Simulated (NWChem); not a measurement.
```tsv
	SMILES	formula	geometry optimised at
A	F[Si](Cl)(I)I	SiI2ClF	PBE-D3(BJ)/def2-SVP
B	[Br][ZnH]	ZnHBr	PBE-D3(BJ)/def2-SVP
C	[CH3][In]([OH])[Br]	CH4BrInO	PBE0/def2-SVP
D	C[O][Bi]([Cl])[Cl]	CH3BiCl2O	PBE-D3(BJ)/def2-SVP
```

Question: Rank by dipole moment, lowest first, as NWChem gives it at PBE/def2-SVP; def2 core potentials past Kr. Flexible species stand in one conformer each, which need not be the lowest.

Answer: A (0.92 D), B (1.66 D), C (1.95 D), D (2.71 D)
